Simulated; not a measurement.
Born–Oppenheimer molecular dynamics of C3H6OSi (11 atoms, charge 0, multiplicity 1). It starts at the highest image of a converged band. Of that band: Neighbouring images differ by up to 2.2 eV, so the band resolves the path poorly. A vibrational analysis at the climbing image gives one clearly imaginary mode, 1327i cm⁻¹: a first-order saddle point.

These are results of an electronic-structure code, RKS PBE-D4/def2-SVP, not measurements.

* ensemble: NVE (velocity Verlet)
* time step: 0.5 fs
* steps asked: 200
* starting velocities drawn for: 300 K
* seed: 9848

First frame:

```xyz
11
Properties=species:S:1:pos:R:3
Si -1.835 -1.016 -0.235
O -0.514 -0.390 0.684
C 0.123 0.650 0.100
C 1.341 1.106 0.773
C 2.066 0.841 -0.332
H -2.861 0.054 -0.456
H -1.320 -1.546 -1.541
H -2.385 -2.122 0.611
H 1.545 1.258 1.842
H 0.814 0.677 -1.031
H 3.093 0.431 -0.396
```

(1) What does the run give?

(2) What happens to the structure?

(3) How do temperature and energy run in time?

## Answers

(1) All steps were run.

```json
{
  "steps done": "200",
  "time covered": "100 fs",
  "mean temperature over the second half": "990 K",
  "spread of the potential energy over the second half": "19.0 meV per atom",
  "mean potential energy of the second half above the start": "-73.0 meV per atom"
}
```

The conserved energy stayed within 0.23 meV per atom of its start (net change -0.036 meV per atom), so the integration is sound. The system heated up, since it started high on the potential surface and ran downhill. A run of 0.1 ps of so small a system gives no equilibrium averages. The orbitals stay closed-shell, which can raise the energy where a bond breaks towards radicals; this wasn't checked here.

(2) The step under study would form C3–H10 and break C5–H10. These pairs go: C3–H10 1.33 → 3.11 Å, C5–H10 1.44 → 1.07 Å. In the last frame they stand as before the step (other bonds may differ from the relaxed reactants and products). Also parted: Si1–O2 1.73 → 2.23 Å. Also joined: Si1–C3 2.59 → 2.13 Å. It ends as one piece, C3H6OSi. Pairs count as bonded within 1.25 times the sum of covalent radii (0.12 Å more for H–H). The details hang on the random start.

(3) 
```tsv
time (fs)	T (K)	potential energy less start (eV)	conserved less start (meV/atom)
0.0	300	0.000	0.00
3.0	208	0.108	0.09
6.0	181	0.139	0.10
9.0	386	-0.098	0.11
12.0	799	-0.581	-0.04
15.0	953	-0.762	-0.13
18.0	619	-0.369	0.12
21.0	672	-0.433	-0.02
24.0	767	-0.542	0.11
27.0	927	-0.731	-0.16
30.0	717	-0.484	0.13
33.0	870	-0.665	-0.14
36.0	959	-0.767	-0.04
39.0	923	-0.726	-0.05
42.0	596	-0.344	0.06
45.0	451	-0.175	0.06
48.0	737	-0.509	-0.10
51.0	993	-0.806	0.00
54.0	1073	-0.901	-0.15
57.0	713	-0.479	0.19
60.0	771	-0.548	-0.04
63.0	880	-0.674	0.01
66.0	1011	-0.828	-0.11
69.0	1072	-0.898	-0.02
72.0	1166	-1.007	-0.01
75.0	1167	-1.009	-0.01
78.0	1016	-0.834	-0.10
81.0	670	-0.429	0.05
84.0	731	-0.500	0.08
87.0	1105	-0.937	-0.04
90.0	1281	-1.142	-0.06
93.0	1060	-0.884	0.02
96.0	931	-0.733	0.11
99.0	1220	-1.071	-0.05
```

Time of the run: 9.1 min on 2 threads of Arm Neoverse N1, with other jobs on the host, peak memory 0.14 GiB.
